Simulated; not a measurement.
Results of a calculation; reference values are marked as such.
Neutral protactinium, 91 electrons, occupied as [Rn] 5f3 6d1 7p1 (not the ground configuration).

Code: a radial shooting solver on a logarithmic mesh with Libxc functionals. Model: non-relativistic Kohn-Sham, PBE, spin-polarised, spherical densities, point nucleus; open shells are filled with parallel spins first (spin-orbit coupling, left out, can overturn this in heavy ions); relativity is left out, which matters for an element this heavy.

Energy parts (eV):
part                       energy
total                  -680591.33
kinetic                 680452.15
electron-nucleus      -1615055.09
Hartree                 265653.44
exchange-correlation    -11641.83

Orbitals (lengths in bohr, moments of r in powers of bohr; r(max) is where P^2 peaks; r(90%) holds 90 % of the orbital's charge):
orbital,occ.,eigenvalue (eV),<1/r>,r(90%),r(max),<r>
1s up,1,-98186.94,90.44,0.0295,0.01103,0.01662
1s down,1,-98186.94,90.44,0.0295,0.01103,0.01662
2s up,1,-16978.18,21.43,0.107,0.05972,0.06959
2s down,1,-16978.15,21.43,0.107,0.05972,0.06959
2p up,3,-16418.75,21.48,0.0946,0.04623,0.05869
2p down,3,-16418.74,21.48,0.0946,0.04623,0.05869
3s up,1,-4253.207,8.428,0.252,0.1616,0.1734
3s down,1,-4252.880,8.428,0.252,0.1616,0.1734
3p up,3,-3980.420,8.392,0.244,0.1514,0.1645
3p down,3,-3980.121,8.392,0.244,0.1514,0.1645
3d up,5,-3470.902,8.342,0.220,0.1181,0.1426
3d down,5,-3470.682,8.342,0.220,0.1181,0.1426
4s up,1,-1058.152,3.805,0.528,0.3530,0.3710
4s down,1,-1058.026,3.805,0.528,0.3530,0.3710
4p up,3,-932.9223,3.727,0.533,0.3498,0.3707
4p down,3,-932.7867,3.727,0.533,0.3498,0.3707
4d up,5,-699.7117,3.574,0.542,0.3375,0.3676
4d down,5,-699.5457,3.574,0.542,0.3376,0.3676
4f up,7,-377.3812,3.331,0.551,0.2876,0.3561
4f down,7,-377.1176,3.331,0.550,0.2876,0.3560
5s up,1,-225.1701,1.749,1.09,0.7310,0.7724
5s down,1,-223.9009,1.752,1.09,0.7303,0.7712
5p up,3,-177.4425,1.658,1.15,0.7550,0.8075
5p down,3,-176.0714,1.662,1.15,0.7541,0.8060
5d up,5,-94.6279,1.452,1.32,0.8167,0.9059
5d down,5,-93.0376,1.456,1.31,0.8150,0.9037
5f up,3,-4.8930,0.9204,2.39,1.053,1.466
5f down,0,-3.1323,0.9123,2.46,1.049,1.492
6s up,1,-32.2034,0.7343,2.50,1.589,1.752
6s down,1,-30.5631,0.7296,2.51,1.594,1.761
6p up,3,-19.4366,0.6418,2.88,1.755,1.992
6p down,3,-17.9518,0.6359,2.91,1.763,2.008
6d up,1,-2.8542,0.3857,5.45,2.468,3.387
7p up,1,-1.5935,0.1821,9.88,5.746,6.691

The highest occupied level is 7p up at -1.594 eV. The configuration is held as typed, so some empty levels lie below it. Summed over all electrons, <r^2> = 127.1 bohr^2, which gives a Langevin (diamagnetic) susceptibility term of -101 x 10^-6 cm^3/mol. Spin moment in Bohr magnetons: 5. The density falls to 0.001 e/bohr^3 at r = 4.94 bohr. Virial ratio -V/T = 2.00020. The electron density at the nucleus is 5.437e+05 e/bohr^3.

The calculation behind this took 0.21 s on one thread (processor not recorded).
